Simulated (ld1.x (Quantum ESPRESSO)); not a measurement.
# Configuration tests for neptunium (Np) (ultrasoft)

neptunium, ultrasoft, made with ld1.x (Quantum ESPRESSO) 7.5 (PBEsol, scalar-relativistic). Core [Xe] 4f14 5d10, reference 5f4 6s2 6p6 6d1 7s1.5 7p0 (charge +0.5). Waves: 6s (bound): rcut 1.85, rcutus 2.20 bohr; 7s (bound): rcut 1.85, rcutus 2.20 bohr; 6p (bound): rcut 2.30, rcutus 2.55 bohr; 7p (bound, empty): rcut 2.30, rcutus 2.55 bohr; 6d (bound): rcut 3.40, rcutus 4.70 bohr; 6d channel at 2.05 Ry: rcut 3.40, rcutus 4.70 bohr; 5f (bound): rcut 1.35, rcutus 1.40 bohr; 5f channel at 0.3 Ry: rcut 1.35, rcutus 1.40 bohr. Local part: all-electron potential smoothed inside 1.50 bohr (lloc = -1). Core correction: a·sin(br)/r model core, default radius (core density twice the valence density). Augmentation charge: PSQ, radius 1.35 bohr.

Energies are relative to the spin-unpolarised reference configuration 5f4 6s2 6p6 6d1 7s1.5 7p0; without spin polarisation the order of configurations can differ from experiment. Not all tests gave a result: 1 of 7 tests not solved or not reliable. Left out of the table: 5f4 6s2 6p6 6d1 7s0 7p0 (solver errors, printed error -1.9 eV). The frozen-core shift is the all-electron ΔE with the core orbitals held at their reference shape minus the fully relaxed ΔE.

Its overlap operator is not positive definite in a basis up to 400 Ry (lowest eigenvalue s -0.13, p -0.03), so the file is unfit for use: the generalised eigenproblem breaks down once the basis is large enough, and its test numbers describe a broken file.

```csv
valence configuration,charge,ΔE all-electron (eV),error AE − PS (meV),frozen-core shift (meV)
5f4 6s2 6p6 6d1 7s2 7p0,0,-2.784,+1.4,-1.7
5f4 6s2 6p6 6d1 7s1 7p0,+1,4.071,-2.3,+2.2
5f4 6s2 6p6 6d1 7s0 7p1,+1,8.233,-3.0,+4.1
5f5 6s2 6p6 6d0 7s2 7p0,0,-3.760,-25,+75
5f4 6s2 6p6 6d1 7s1 7p1,0,0.536,-0.1,0.0
5f4 6s2 6p6 6d2 7s1 7p0,0,-0.665,-8.7,+0.9
```

Levels in the configuration 5f4 6s2 6p6 6d1 7s0 7p1:

```
level  all-electron (eV)  pseudo (eV)
   5f            -11.829      -11.811
   6s            -57.627      -57.634
   6p            -31.585      -31.561
   6d             -8.976       -8.943
   7p             -6.110       -6.107
```

A variational frozen-core shift is positive and of second order in the change. This column holds negative values, so the frozen-core run of ld1.x carries numerical noise or an error of first order here, and the column gives no more than the rough size of the effect.

The ghost test of this file was not conclusive.

Cost: the run behind this needed 7.5 s of wall time on one thread (processor not recorded).
